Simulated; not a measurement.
Values are calculated unless marked as measured or tabulated.
Exchange energies: the exact (Fock) value of the Kohn-Sham orbitals and density-functional approximations, as 100 (|E| - |E exact|)/|E exact|, negative where the magnitude is too small. Species: Yb2+ [Xe] 4f14; Ac2+ [Rn] 7s1. Code: a radial shooting solver on a logarithmic mesh with Libxc functionals. Model: non-relativistic Kohn-Sham, LDA (Slater exchange, Perdew-Wang correlation), spin-polarised, spherical densities, point nucleus. Every spin shell is full or empty, so the densities are truly spherical. Functionals are evaluated on that one density, not self-consistently.

| functional | Yb2+ | Ac2+ |
|---|---|---|
| exact (hartree) | -275.509 | -407.973 |
| LDA | -3.80 | -3.67 |
| B88 | +0.34 | +0.03 |
| PBE | -0.09 | -0.37 |
| PBEsol | -1.64 | -1.76 |
| revPBE | +0.01 | -0.30 |
| PW91 | +0.32 | +0.01 |
| PW86 | -0.06 | -0.46 |
| WC | -0.40 | -0.63 |
| AM05 | -3.57 | -3.49 |
| EV93 | -0.20 | -0.58 |
| revTPSS | -0.66 | -0.93 |
| MS2 | -0.41 | -0.71 |
| Tao-Mo | -0.58 | -0.87 |
| TASK | -1.76 | -1.79 |

Of two timed runs behind this, the shorter took 0.43 s of wall time and the longer 0.46 s, on one thread (processor not recorded).
